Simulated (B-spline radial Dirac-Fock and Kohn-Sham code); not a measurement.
**Rn⁵⁺: photoemission with 3140 eV photons**

System: radon as Rn⁵⁺, configuration [Xe] 4f14 5d10 6s2 6p1.

Input of the calculation (task.json; shells as n, l, electrons):

```json
{"items": [{
  "Z": 86,
  "q": 5,
  "cfg": [[1, 0, 2], [2, 0, 2], [2, 1, 6], [3, 0, 2], [3, 1, 6], [3, 2, 10], [4, 0, 2], [4, 1, 6], [4, 2, 10], [4, 3, 14], [5, 0, 2], [5, 1, 6], [5, 2, 10], [6, 0, 2], [6, 1, 1]],
  "A": 222,
  "rrms": 5.6915,
  "do": ["binding", "quiet", "photo", "scan"],
  "hv": [25.3, 53.4, 79.5, 125.0, 181.0, 217.0, 311.0, 317.0, 437.0, 451.0, 617.0, 836.0, 845.0, 1720.0, 1830.0, 3140.0, 8870.0, 17500.0, 34100.0, 34900.0, 65300.0, 101000.0, 110000.0, 143000.0]
}]}
```

Run with: `python xray_run.py task.json out`

Method: Dirac-Hartree-Slater photoionisation with all multipoles and Dirac-Fock thresholds. Computed with a radial atomic solver. The asymmetry parameter β is from the dipole term alone. Kinetic energies are from the vacuum level. Open shells are spread statistically over j, without multiplet splitting.

| subshell | electrons | binding (eV) | kinetic (eV) | σ (kb) | β |
| --- | --- | --- | --- | --- | --- |
| M4 (3d3/2) | 4 | 3081.3 | 58.69 | 223 | 0.37 |
| M5 (3d5/2) | 6 | 2953.3 | 186.7 | ? | ? |
| N1 (4s) | 2 | 1164.9 | 1975.1 | 10.2 | 1.83 |
| N2 (4p1/2) | 2 | 1021.1 | 2118.9 | 12.7 | 1.63 |
| N3 (4p3/2) | 4 | 863.8 | 2276.2 | 30.4 | 1.61 |
| N4 (4d3/2) | 4 | 631.4 | 2508.6 | 34.4 | 1.34 |
| N5 (4d5/2) | 6 | 602.1 | 2537.9 | 47.8 | 1.35 |
| N6 (4f5/2) | 6 | 296.3 | 2843.7 | 17.8 | 1.06 |
| N7 (4f7/2) | 8 | 289.5 | 2850.5 | 22.2 | 1.04 |
| O1 (5s) | 2 | 281.3 | 2858.7 | 2.64 | 1.85 |
| O2 (5p1/2) | 2 | 227.1 | 2912.9 | 2.95 | 1.71 |
| O3 (5p3/2) | 4 | 194.4 | 2945.6 | 6.55 | 1.69 |
| O4 (5d3/2) | 4 | 113.5 | 3026.5 | 5.37 | 1.41 |
| O5 (5d5/2) | 6 | 109.1 | 3030.9 | 7.36 | 1.40 |
| P1 (6s) | 2 | 77.03 | 3063.0 | 0.547 | 1.85 |
| P2 (6p1/2) | 0.33 | 64.17 | 3075.8 | 0.0903 | 1.72 |
| P3 (6p3/2) | 0.67 | 58.54 | 3081.5 | 0.199 | 1.70 |

Problem. What are σ and β for M5 (3d5/2)?

Solution. σ = 309 kb, the largest of all subshells and 42 % of the total, and β = 0.52.

Run: 6.9 s of CPU time on 1 thread of Intel(R) Xeon(R) Platinum 8488C (shared host), peak memory 0.44 GiB.
